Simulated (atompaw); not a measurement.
**LDA (PW92) PAW (atompaw) dataset for Hf (Z = 72), scalar-relativistic all-electron reference.**

```json
{"Element": "hafnium", "Generator": "atompaw 4.2.0.5", "Type": "PAW", "Functional": "LDA (PW92)", "Relativity": "scalar-relativistic", "Frozen core": "[Xe] 4f14", "Valence charge": "4", "Reference configuration": "5d3 6s1 6p0", "Partial waves": "6s (bound): rc 2.90 bohr; 6s channel at 0.3 Ry: rc 2.90 bohr; 6p (bound, empty): rc 3.00 bohr; 6p channel at 0.75 Ry: rc 3.00 bohr; 5d (bound): rc 3.00 bohr; 5d channel at 0.7 Ry: rc 3.00 bohr", "Local potential": "ultrasoft scheme with l = 3 at 0 Ry, radius 2.10 bohr", "Core correction": "smooth core density matched at 2.30 bohr", "Augmentation charge": "sinc compensation charge, radius 2.20 bohr; PAW radius 3.00 bohr; waves and projectors: custom polynom vanderbiltortho"}
```

Does this generation succeed?

No. atompaw 4.2.0.5 stopped with "atompaw: The overlap operator has at least one negative eigenvalue!": the overlap operator built from these waves and projectors is not positive definite.

Time and hardware: the atompaw run behind this lasted 51 s of wall time on one thread (processor not recorded).
